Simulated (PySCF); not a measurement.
Unrelated species, one level of theory. Method used: TDDFT PBE0/def2-SVPD, vertical, gas phase, core orbitals frozen in the response (PySCF). Geometries: GFN2-xTB; one conformer of each isolated species. Triplets are in the Tamm–Dancoff approximation.

**Question.** Rank by computed S1–T1 gap, lowest first.
A. `C1(C(C(C)=C1Cl)=C)=C`
B. `O=C1CCO1`
C. `CSc1nnc(C)s1`
D. `C#Cc1ccc(C(=O)Cl)s1`

**Answer.** B (0.55 eV), C (1.23 eV), D (1.49 eV), A (1.82 eV).

```tsv
SMILES	S1−T1 (eV)	S1 (eV)	T1 (eV)	S1 mainly	T1 mainly	f(S1)
O=C1CCO1	0.55	6.02	5.47	H→L (98%)	H→L (97%)	0.001
CSc1nnc(C)s1	1.23	4.80	3.57	H-1→L (99%)	H→L (92%)	0.001
C#Cc1ccc(C(=O)Cl)s1	1.49	4.10	2.61	H→L (96%)	H→L (95%)	0.469
C=C1C(=C)C(Cl)=C1C	1.82	4.87	3.05	H→L (84%)	H→L (87%)	0.135
```

H and L stand for HOMO and LUMO. For `CSc1nnc(C)s1` the leading configurations of S1 and T1 differ. Singlets come from full response and triplets from the Tamm–Dancoff approximation.

Cost: 4 timed runs behind this (TDDFT PBE0/def2-SVPD; inputs of 9 to 15 atoms) needed 9.2 s to 2.3 min of wall time each, on one thread of Arm Neoverse V1 (where recorded). Some hosts were shared with other jobs.
